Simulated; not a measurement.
Reaction (substitution at a C–C bond): `B/C(O)=C/C` + `[OH][Zn][SH]` → `C[S][Zn][OH]` + `BC(=C)O`

Program: an electronic-structure code. Geometries: PBE0-D4/def2-TZVP. ΔE: electronic, gas phase. CCSD(T)/CBS is the MP2 limit (def2-TZVPP, def2-QZVPP) plus CCSD(T) − MP2 in def2-TZVPP, frozen cores. DFT in def2-TZVPP. B3LYP here is the variant with VWN-RPA as its local correlation; programs differ in this. Scalar relativity is left out up to krypton. Each species was taken in one conformer, which may not be the lowest.

```json
{"level": "PBE-D4", "ΔE (kcal/mol)": "10.5", "difference from CCSD(T)/CBS": "0.1"}
{"level": "r2SCAN-D4", "ΔE (kcal/mol)": "11.0", "difference from CCSD(T)/CBS": "0.6"}
{"level": "PBE0-D4", "ΔE (kcal/mol)": "11.0", "difference from CCSD(T)/CBS": "0.6"}
{"level": "B3LYP-D4", "ΔE (kcal/mol)": "10.2", "difference from CCSD(T)/CBS": "-0.2"}
{"level": "ωB97X-V", "ΔE (kcal/mol)": "10.5", "difference from CCSD(T)/CBS": "0.1"}
{"level": "ωB97M-V", "ΔE (kcal/mol)": "10.7", "difference from CCSD(T)/CBS": "0.3"}
{"level": "B2PLYP", "ΔE (kcal/mol)": "10.4", "difference from CCSD(T)/CBS": "0.0"}
{"level": "PBE", "ΔE (kcal/mol)": "10.4", "difference from CCSD(T)/CBS": "0.0"}
{"level": "r2SCAN", "ΔE (kcal/mol)": "11.0", "difference from CCSD(T)/CBS": "0.6"}
{"level": "PBE0", "ΔE (kcal/mol)": "11.0", "difference from CCSD(T)/CBS": "0.6"}
{"level": "B3LYP", "ΔE (kcal/mol)": "10.2", "difference from CCSD(T)/CBS": "-0.2"}
{"level": "HF/def2-TZVPP", "ΔE (kcal/mol)": "10.5", "difference from CCSD(T)/CBS": "0.1"}
{"level": "MP2/def2-TZVPP", "ΔE (kcal/mol)": "11.0", "difference from CCSD(T)/CBS": "0.6"}
{"level": "SCS-MP2/def2-TZVPP", "ΔE (kcal/mol)": "10.4", "difference from CCSD(T)/CBS": "0.0"}
{"level": "CCSD/def2-TZVPP", "ΔE (kcal/mol)": "11.0", "difference from CCSD(T)/CBS": "0.6"}
{"level": "CCSD(T)/def2-TZVPP", "ΔE (kcal/mol)": "10.9", "difference from CCSD(T)/CBS": "0.5"}
{"level": "HF/def2-QZVPP", "ΔE (kcal/mol)": "10.4", "difference from CCSD(T)/CBS": "0.0"}
{"level": "MP2/def2-QZVPP", "ΔE (kcal/mol)": "10.7", "difference from CCSD(T)/CBS": "0.3"}
{"level": "SCS-MP2/def2-QZVPP", "ΔE (kcal/mol)": "10.1", "difference from CCSD(T)/CBS": "-0.3"}
{"level": "HF/CBS(def2)", "ΔE (kcal/mol)": "10.4", "difference from CCSD(T)/CBS": "0.0"}
{"level": "MP2/CBS(def2)", "ΔE (kcal/mol)": "10.5", "difference from CCSD(T)/CBS": "0.1"}
{"level": "CCSD/CBS(def2)", "ΔE (kcal/mol)": "10.5", "difference from CCSD(T)/CBS": "0.1"}
{"level": "CCSD(T)/CBS", "ΔE (kcal/mol)": "10.4", "difference from CCSD(T)/CBS": "0"}
```

Largest T1 diagnostic among the species: 0.016.

CCSD(T)/CBS has its own doubt, a few kJ/mol, so smaller differences from it don't rank the levels.

Wall times of runs on species here (5 to 12 atoms): PBE-D4/def2-TZVPP single point (4 runs), 1.6 to 13 s each on 2 to 4 threads; B3LYP-D4/def2-TZVPP single point (4 runs), 2.8 to 17 s each on 2 to 4 threads; wB97X-V/def2-TZVPP single point (4 runs), 4.2 to 32 s each on 2 to 4 threads; B97M-V/def2-TZVPP single point (2 runs), 4.8 to 30 s each on 2 threads; PBE0-D4/def2-TZVP relaxation (4 runs), 17 to 96 s each on 2 to 4 threads; PBE0-D4/def2-TZVP vibrational analysis (2 runs), 43 s to 6.5 min each on 2 threads. They ran on various AMD EPYC, Arm Neoverse and Intel Xeon processors. The hosts were shared with other jobs. The program was a development build.
